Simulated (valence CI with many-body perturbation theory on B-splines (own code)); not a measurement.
## Which ion has this spectrum?

A relativistic CI+MBPT calculation for an atom or ion with 5 electrons gives these levels (× 10³ cm⁻¹):

| J | Parity | E | g |
| --- | --- | --- | --- |
| 1/2 | odd | 0.00 | 0.50 |
| 1/2 | even | 3440.6 | 1.86 |
| 3/2 | odd | 119113 | 1.24 |
| 3/2 | even | 120787 | 1.55 |
| 5/2 | even | 121012 | 1.21 |
| 3/2 | even | 122380 | 0.91 |
| 1/2 | even | 122446 | 1.27 |
| 3/2 | odd | 125826 | 1.24 |
| 5/2 | even | 240332 | 1.36 |
| 1/2 | even | 242135 | 1.84 |
| 3/2 | even | 242170 | 1.12 |
| 3/2 | odd | 243983 | 1.38 |
| 5/2 | odd | 244032 | 1.09 |
| 1/2 | odd | 245083 | 0.50 |

The energies are calculated, and their last digits are not significant.

**Question.** Which is it?
A. Fl109+
B. Mc110+
C. Ts112+
D. Og113+

**Answer.** C. Ts112+, ground level (2s^2 2p1/2) J=1/2.

Run time: the calculation behind this took 1.9 min of wall time on one thread of Arm Neoverse V2. The host was shared with other jobs, which can slow a run.
